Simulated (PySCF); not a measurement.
A database entry of computed molecular properties. Lists by class give the value and the number of equivalent atoms.

```json
{
 "name": "TiCpF3",
 "formula": "C5H5F3Ti",
 "smiles": "[F][Ti+]1234([F])([F])<-[cH]5[cH]->1[cH]->2[cH-]->3[cH]->45",
 "charge": 0,
 "multiplicity": 1,
 "geometry_level": "PBE0-D3(BJ)/def2-SVP",
 "atoms_angstrom": [
  ["Ti", -0.03, 0.099, -1.277],
  ["C", -1.188, -0.063, 0.773],
  ["C", -0.356, 1.079, 0.856],
  ["C", 0.988, 0.646, 0.791],
  ["C", 0.987, -0.769, 0.684],
  ["C", -0.356, -1.206, 0.676],
  ["H", -2.278, -0.061, 0.745],
  ["H", -0.697, 2.113, 0.888],
  ["H", 1.87, 1.283, 0.776],
  ["H", 1.868, -1.398, 0.565],
  ["H", -0.696, -2.232, 0.546],
  ["F", 1.544, -0.017, -2.03],
  ["F", -0.688, 1.606, -1.875],
  ["F", -0.988, -1.126, -2.075]
 ],
 "electronic_structure_code": "PySCF",
 "results": {
  "PBE0-D3(BJ)/def2-SVP geometry optimisation, gas phase": {
   "rotational_constants_GHz": [1.956, 1.334, 1.333]
  },
  "wB97X-D/def2-SVPD ground state and vertical TDDFT (core frozen in the response)": {
   "dipole_D": 3.65,
   "homo_eV": -9.8,
   "lumo_eV": -0.35,
   "S1_eV": 4.24,
   "strongest_line_of_15_singlets_eV": 6.81,
   "T1_tda_eV": 3.96,
   "polarisability_au": 82.3,
   "r2_bohr2_about_centre_of_nuclear_charge": 1084.5,
   "singlets_eV_and_f": [
    [4.24, 0.0],
    [4.3, 0.006],
    [4.31, 0.005],
    [4.42, 0.011],
    [4.43, 0.011],
    [4.59, 0.02],
    [5.6, 0.0],
    [5.78, 0.009],
    [5.79, 0.008],
    [6.81, 0.369],
    [7.37, 0.0],
    [7.52, 0.003],
    [7.53, 0.003],
    [7.64, 0.0],
    [7.69, 0.006]
   ],
   "triplets_tda_eV": [3.96, 4.01, 4.05, 4.13]
  },
  "B3LYP/pcSseg-1 (pcSseg-2 on Ti) ground state and GIAO shieldings, non-relativistic": {
   "shift_vs_computed_TMS_C_by_class_ppm": [
    [124.1, 5]
   ],
   "shift_vs_computed_TMS_H_by_class_ppm": [
    [6.49, 5]
   ]
  },
  "PBE/pcJ-1 Ti:pcSseg-1 indirect spin-spin coupling, non-relativistic, gas phase; spin–dipole term left out": {
   "largest_one_bond_couplings_by_class_Hz": [
    ["13C–1H", 170.9, 5]
   ]
  }
 }
}
```

No computed singlet falls in the visible range (750 to 380 nm, 1.65 to 3.26 eV); S1 lies 0.98 eV above its blue end. The principal polarisabilities are 80.3, 80.9 and 85.5 au; their mean is the isotropic value. The vertical singlet–triplet gap S1 − T1 is 0.28 eV (TDDFT singlet less Tamm–Dancoff triplet). The polarisability is 12.19 Å³ as a volume (1 au = 0.148185 Å³), or 0.98 au for each of the 84 electrons.

 NMR classes are plain means over equivalent atoms (diastereotopic ones count apart unless rotation or inversion swaps them), as if these changed places fast; in this geometry the members of some classes differ.

Wall-clock times with 14 atoms in the input: B3LYP/pcSseg-1 Ti:pcSseg-2 NMR shielding, 39 s; PBE/pcJ-1 Ti:pcSseg-1 indirect spin-spin coupling, 76 s; TDDFT wB97X-D/def2-SVPD, 91 s; PBE0-D3(BJ)/def2-SVP geometry optimisation, 3.9 min. They ran on one thread of Arm Neoverse V1. This isn't a like-for-like benchmark. The hosts were shared with other jobs, which can slow a run.
